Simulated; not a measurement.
Ideal-gas functions of C4H3IS, SMILES `Ic1cccs1` at 800 K and 1 bar, from a frequency run at PBE0-D4/def2-TZVP.

Molar mass 210.04 g/mol, point group Cs (symmetry number 1), electronic degeneracy 1, moments of inertia 92.204, 597.658, 689.862 u Å². Harmonic wavenumbers (cm⁻¹, unscaled): 172, 186, 291, 472, 573, 649, 707, 767, 840, 872, 916, 981, 1081, 1102, 1249, 1379, 1457, 1565, 3225, 3243, 3266.

Use S(trans) = R[1.5 ln M + 2.5 ln T − 1.1517]; rotational temperatures θ = 24.2544 K / I; S(rot) = R[ln(√π/σ · √(T³/θAθBθC)) + 1.5]; for each mode x = 1.438777 ν̃/T, S = R[x/(eˣ − 1) − ln(1 − e⁻ˣ)] and H = RT x/(eˣ − 1); 1 cm⁻¹ = 0.0119627 kJ/mol; R = 8.31446 J/(mol·K).

**Question.** By hand: the entropy, in J/(mol·K).

**Answer.** Translation 196.1. Rotation: θ = 0.2631, 0.0406, 0.0352 K, giving 133.4. Vibration, mode by mode: 18.10, 17.46, 13.79, 9.92, 8.42, 7.49, 6.86, 6.27, 5.63, 5.38, 5.04, 4.59, 3.98, 3.87, 3.14, 2.61, 2.34, 2.01, 0.17, 0.17, 0.16, in all 127.4. Electronic 0.0. Sum 456.9 J/(mol·K).

**Question.** By hand: H − E and G − E in kJ/mol, counted from the electronic energy.

**Answer.** Zero-point energy ½ × 24993 × 0.0119627 = 149.5; thermal vibration 55.3; translation, rotation and pV give 4 RT = 26.6. H − E = 231.4 kJ/mol, and G − E = 231.4 − 800 × 456.9/1000 = -134.1 kJ/mol.

Vibration gives 28 % of the entropy.

Wall-clock times of runs on this molecule (9 atoms): PBE0-D4/def2-TZVP relaxation, 35 s; PBE0-D4/def2-TZVP vibrational analysis, 2.8 min. They ran on 4 threads of Intel Xeon at 2.8 GHz. The hosts were shared, so the times are rough. The program was a development build.
